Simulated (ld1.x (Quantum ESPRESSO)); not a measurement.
**Pseudopotential generation for Ag (Z = 47): ultrasoft, PBEsol, fully relativistic.**

silver, ultrasoft, made with ld1.x (Quantum ESPRESSO) 7.5 (PBEsol, fully relativistic). Core [Ar] 3d10, reference 4s2 4p6 4d10 5s0.5 5p0 (charge +0.5). Waves: 4s (bound): rcut 1.20, rcutus 1.45 bohr; 5s (bound): rcut 1.20, rcutus 1.45 bohr; 4p (bound): rcut 1.35, rcutus 1.40 bohr; 5p (bound, empty): rcut 1.35, rcutus 1.40 bohr; 4d (bound): rcut 1.35, rcutus 1.80 bohr; 4d channel at 1.9 Ry: rcut 1.35, rcutus 1.80 bohr. Local part: all-electron potential smoothed inside 1.25 bohr (lloc = -1). Core correction: Bessel-smoothed model core, default radius (core density twice the valence density). Augmentation charge: built from norm-conserving waves at rcut, not smoothed further.

Open shells are filled in proportion to 2j + 1 (rel_dist='average').

All-electron outer shells of the reference configuration (PBEsol, scalar-relativistic, ld1.x):

```csv
shell,level (eV),outermost node (bohr),outermost maximum (bohr)
3d,-362.36,–,0.27
4s,-98.90,0.44,0.82
4p,-62.46,0.44,0.87
4d,-11.38,0.43,1.04
5s,-7.71,1.11,2.43
5p,-3.25,1.25,3.28
```

Is the overlap operator S = 1 + Σ q|β⟩⟨β| positive definite (Bessel basis up to 400 Ry)?

No: its lowest eigenvalue is -6.401, in the d3/2 channel, so the generalised eigenproblem breaks down once the basis is large enough.

Test run stopped at test 1 of 7 (negative norm?).

A Bessel basis up to 400 Ry misses an occupied level by 1.87 Ry, so cutoffs and ghosts were not judged. Its overlap operator is not positive definite in a basis up to 400 Ry (lowest eigenvalue d3/2 -6.40, d5/2 -4.87), so the file is unfit for use: the generalised eigenproblem breaks down once the basis is large enough, and its test numbers describe a broken file. The potential misses its own reference levels by up to 1.4 eV, so it is not fit for use.

Run time: the run behind this took 1.6 s of wall time on one thread (processor not recorded).
